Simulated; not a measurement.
Dispersion coefficients C6 (hartree bohr^6) between ground-configuration atoms and ions, from the Casimir-Polder integral (3/pi) of alpha_A(iw) alpha_B(iw). Calculated with a radial shooting solver on a logarithmic mesh with Libxc functionals: scalar-relativistic Kohn-Sham, LB94 model potential, spin-unpolarised, spherical densities, finite nucleus; Fermi nuclear charge, rms radius of each element as measured or else 0.836 A^(1/3) + 0.57 fm. Response by self-consistent Sternheimer equations with the Hartree and adiabatic LDA kernel, the relativistic mass of each level held fixed and spin-orbit coupling left out. For heavy and open-shell atoms this level of theory can miss by tens of per cent.

C6,Ru,Ru+,Ru2+,Ru3+,Ru4+,Ru5+,Ru6+
Ru,376.2,,,,,,
Ru+,172.5,88.30,,,,,
Ru2+,113.7,60.95,42.95,,,,
Ru3+,79.83,44.24,31.66,23.61,,,
Ru4+,58.60,33.27,24.09,18.14,14.03,,
Ru5+,44.47,25.71,18.78,14.24,11.09,8.805,
Ru6+,34.63,20.29,14.93,11.39,8.907,7.100,5.745

Static polarisabilities (bohr^3): Ru ([Kr] 4d7 5s1) 43.78, Ru+ ([Kr] 4d7) 13.95, Ru2+ ([Kr] 4d6) 7.981, Ru3+ ([Kr] 4d5) 5.112, Ru4+ ([Kr] 4d4) 3.520, Ru5+ ([Kr] 4d3) 2.552, Ru6+ ([Kr] 4d2) 1.923. The combination rule 2 Ca Cb / ((alpha_b/alpha_a) Ca + (alpha_a/alpha_b) Cb) gives 11.07 for Ru5+-Ru4+, against 11.09 from the integral.

Cost: 7 timed runs behind this needed 0.39 to 0.48 s of wall time each (median 0.4 s), on one thread (processor not recorded).
